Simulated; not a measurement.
The gradient vanishes at this geometry of SiCl(CH3).

```xyz
6

Si     0.9931     0.0000    -1.0637
Cl     2.3892     0.0000     0.5218
C     -0.6060     0.0000    -0.0325
H     -1.4982     0.0000    -0.6763
H     -0.6390    -0.8848     0.6255
H     -0.6390     0.8848     0.6255
```
Charge 0, spin multiplicity 1.

Task: A frequency calculation with PBE/def2-TZVP, restricted as run follows. What does it show?

Result: Minimum. Vibrational wavenumbers (cm⁻¹): 68, 224, 477, 532, 637, 739, 1192, 1373, 1383, 2946, 3023, 3047.
